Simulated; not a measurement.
InEt2(OiPr) (C7H17InO), relaxed as a singlet with RKS PBE0-D4/def2-SVP, starting from the GFN2-xTB geometry. Force threshold 0.03 eV/Å.

In the def2 sets In takes a core potential; there is no spin–orbit coupling.

Start:

```
atom    x (Å)    y (Å)    z (Å)
 In1   0.7897   0.9748   0.0631
  C2   2.9701   0.9070  -0.6036
  C3   3.4233  -0.5359  -0.7021
  H4   3.5576   1.4747   0.1189
  H5   3.0215   1.4085  -1.5709
  H6   4.4316  -0.5980  -1.1184
  H7   3.4254  -1.0084   0.2811
  H8   2.7466  -1.1005  -1.3438
  C9  -0.7130   2.3178   1.1769
 C10  -0.9117   1.8104   2.5955
 H11  -1.6455   2.2703   0.6111
 H12  -0.3463   3.3433   1.1724
 H13  -1.6714   2.4010   3.1140
 H14  -1.2370   0.7681   2.5923
 H15   0.0157   1.8750   3.1674
 O16   0.0006  -0.8167  -0.3915
 C17  -1.3546  -1.1379  -0.4306
 C18  -1.5053  -2.6614  -0.3799
 C19  -2.0153  -0.5787  -1.6934
 H20  -1.8822  -0.7145   0.4457
 H21  -1.0072  -3.1033  -1.2392
 H22  -2.5559  -2.9410  -0.3866
 H23  -1.0373  -3.0436   0.5240
 H24  -1.9092   0.5096  -1.7061
 H25  -1.5189  -0.9834  -2.5727
 H26  -3.0712  -0.8373  -1.7236
```

Estimate the energy that the relaxation releases and the steps that it takes.

0.22 eV, in 8 steps; 61 s on 4 threads of Arm Neoverse V1 on a shared host. The force fell under the threshold at step 5, but the optimiser went on. No frequencies were taken in this run, so the end may be a saddle point.

Does the start keep its bonding?

By distances, no bond broke or formed. The bond that changes most is In1–C9, from 2.30 to 2.17 Å (atoms count from 1).

Predict the relaxed structure.


```xyz
26

In    0.840    0.988    0.100
C     2.904    0.903   -0.540
C     3.404   -0.526   -0.704
H     3.527    1.484    0.159
H     2.934    1.447   -1.500
H     4.417   -0.553   -1.142
H     3.456   -1.055    0.261
H     2.740   -1.119   -1.351
C    -0.605    2.247    1.123
C    -0.957    1.749    2.522
H    -1.499    2.268    0.479
H    -0.210    3.274    1.155
H    -1.717    2.391    3.000
H    -1.368    0.726    2.507
H    -0.083    1.737    3.194
O     0.031   -0.783   -0.477
C    -1.326   -1.105   -0.430
C    -1.464   -2.618   -0.334
C    -2.053   -0.553   -1.652
H    -1.815   -0.667    0.471
H    -1.008   -3.090   -1.218
H    -2.519   -2.931   -0.272
H    -0.935   -2.989    0.556
H    -1.975    0.546   -1.687
H    -1.596   -0.953   -2.571
H    -3.124   -0.815   -1.650
```
Bond lengths: 4 × C–C 1.52 to 1.53 Å; 2 × C–In 2.16 to 2.17 Å; 1 × C–O 1.40 Å; 1 × In–O 2.03 Å; 17 × C–H 1.10 to 1.12 Å.
